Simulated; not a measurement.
Results of a calculation; reference values are marked as such.
Polarisability of the americium ion Am+, [Rn] 5f7 7s1, at imaginary frequency. Level of theory: non-relativistic Kohn-Sham, LB94 model potential, spin-polarised, spherical densities, point nucleus; open shells are filled with parallel spins first (spin-orbit coupling, left out, can overturn this in heavy ions); relativity is left out, which matters for an element this heavy (a radial shooting solver on a logarithmic mesh with Libxc functionals). Response by self-consistent Sternheimer equations with the Hartree and adiabatic LDA kernel.

w (hartree)  alpha1(iw) (bohr^3)
0.00266                    90.01
0.0143                     88.77
0.0360                     82.49
0.0697                     67.59
0.118                      47.82
0.186                      31.23
0.280                      20.60
0.413                      14.25
0.605                      10.14
0.892                      7.064
1.35                       4.581
2.12                       2.662
3.59                       1.322
6.94                      0.4995
17.5                      0.1130

Static values: alpha1 = 90.06 bohr^3 (13.35 angstrom^3; uncoupled 128.6).

Time and hardware: the calculation behind this took 2 s on one thread (processor not recorded).
